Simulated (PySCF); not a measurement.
Here is a job for PySCF.
```python
from pyscf import gto, scf

mol = gto.M(
    atom='''
C    -2.394361    0.280555    0.618294
C    -1.044859    0.872309    0.612528
I     0.562676   -0.174549   -0.186146
H    -3.017663    0.802578    1.344775
H    -2.888038    0.370817   -0.358207
H    -2.362735   -0.778850    0.868952
H    -0.918050    1.939375    0.625264
''',
    basis='def2-tzvp',
    ecp={'I': 'def2-tzvp'},
    charge=-1,
    spin=0,
    verbose=5,
)

mf = scf.RHF(mol)
mf = mf.density_fit(auxbasis='def2-universal-jkfit')
mf.kernel()
mf.analyze()
```

Problem. What HOMO energy does DF-HF/def2-TZVP (PySCF) give?

Solution. -0.67 eV

Problem. What is the computed number of basis functions (DF-HF/def2-TZVP)?

Solution. 136

Problem. Give the total energy at the level DF-HF/def2-TZVP.

Solution. -374.6640 Eh

Problem. Predict the HOMO-LUMO gap from DF-HF/def2-TZVP.

Solution. 8.90 eV. The LUMO of this anion is unbound (positive energy) and def2-TZVP has no diffuse functions, so the gap reflects the basis and would shrink with diffuse functions added.
